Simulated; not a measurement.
Question: Numerical settings for neutral nobelium, [Rn] 5f14 7s2. All-electron calculation, Dirac Kohn-Sham, BLYP, spin-unpolarised, spherical densities, finite nucleus; Fermi nuclear charge, rms radius 5.9 fm (estimated from 0.836 A^(1/3) + 0.57 fm). Program: a radial shooting solver on a logarithmic mesh with Libxc functionals. The defaults (mesh step 0.008 in ln r, mesh end at 40 bohr or more with all orbitals vanishing there, Anderson mixing 0.5 over 9 steps, residual threshold near 1e-9 with the energy settled to 1e-9 hartree or 1e-11 of itself, here a cap of 80 iterations) give E = -36761.204 hartree and 7s1/2 at -4.069 eV in 17 iterations. Run on one thread of a shared host, so times are rough (Arm Neoverse N1): 0.29 s of CPU time, 0.29 s wall, 17 iterations on 2440 mesh points. One setting is changed at a time: mesh step in ln r 0.02; mesh step in ln r 0.08; mesh step in ln r 0.03; mesh end (bohr) 8; mesh end (bohr) 5; residual threshold 0.1; residual threshold 1e-13; mixing 0.05; linear mixing, mixing 0.2; linear mixing, mixing 0.5; mixing history 2; iteration cap 2. Which runs fail to converge, and which converge to a wrong energy?

Answer: Not converged within the cap: mesh step in ln r 0.08; linear mixing, mixing 0.2; iteration cap 2. Settled on a wrong energy, with an occupied level pushed above zero by the early mesh end: mesh end (bohr) 5 (+0.225 hartree). Apart from these: settings that end as converged yet miss the energy by more than 1 mhartree: mesh end (bohr) 8 (+0.0107 hartree).
